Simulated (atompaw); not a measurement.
**Pseudopotential generation for Ba: PAW (atompaw), LDA (PW92), scalar-relativistic.**

atompaw 4.2.0.5 input, output lines left out:

```
Ba 56
LDA-PW scalarrelativistic loggrid 2001 logderivrange -3 5 201
6 6 5 0 0 0
6 0 1.5
6 1 0
5 2 0.5
0 0 0
c
c
c
c
c
v
c
c
c
v
v
c
c
v
2
3.00 2.75 2.45 2.75
y
2.4
n
n
y
0.25
n
modrrkj vanderbiltortho besselshape
3 0 troulliermartins
3.00
3.00
2.70
3.00
3.00
3.00
```

Does this generation succeed?

No. atompaw 4.2.0.5 stopped with "atompaw: The overlap operator has at least one negative eigenvalue!": the overlap operator built from these waves and projectors is not positive definite.

Run time: the atompaw run behind this lasted 5.2 s of wall time on one thread (processor not recorded).
